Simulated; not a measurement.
Basis-set series for `SB1N=CO1`. Charge 0, multiplicity 1. The structure was optimised at the PBE0-D4/def2-TZVP level. It is one conformer, not always the lowest.

| atom | x (Å) | y (Å) | z (Å) |
| --- | --- | --- | --- |
| S1 | 2.158 | -0.367 | -0.168 |
| B2 | 0.440 | 0.026 | 0.003 |
| N3 | -0.859 | -0.662 | -0.239 |
| C4 | -1.256 | 0.471 | 0.195 |
| O5 | -0.138 | 1.251 | 0.474 |
| H6 | 1.905 | -1.603 | -0.631 |
| H7 | -2.250 | 0.885 | 0.367 |

```csv
functional,basis,functions,energy (Eh),HOMO (eV),LUMO (eV)
PBE0-D4,def2-SVP,84,-591.73076,-8.21,-1.56
PBE0-D4,def2-QZVPP,358,-592.11126,-8.41,-1.73
ωB97M-V,def2-SVP,84,-592.00522,-10.53,0.69
ωB97M-V,def2-QZVPP,358,-592.38939,-10.74,0.43
```

Question: Give the rows for def2-TZVPP. (Best estimate.)

Answer: the program gave:
| functional | basis | functions | energy (Eh) | HOMO (eV) | LUMO (eV) |
| --- | --- | --- | --- | --- | --- |
| PBE0-D4 | def2-TZVPP | 194 | -592.08879 | -8.37 | -1.68 |
| ωB97M-V | def2-TZVPP | 194 | -592.36835 | -10.70 | 0.50 |

Positive LUMOs are unbound and depend on the basis.

Wall times of runs on this molecule (7 atoms): PBE0-D4/def2-SVP single point, 1.2 s; PBE0-D4/def2-QZVPP single point, 7.5 s; wB97M-V/def2-TZVPP single point, 11 s; PBE0-D4/def2-TZVP vibrational analysis, 1.8 min. They ran on 2 threads of Arm Neoverse V1. The hosts were shared, so the times are rough. The program was a development build.
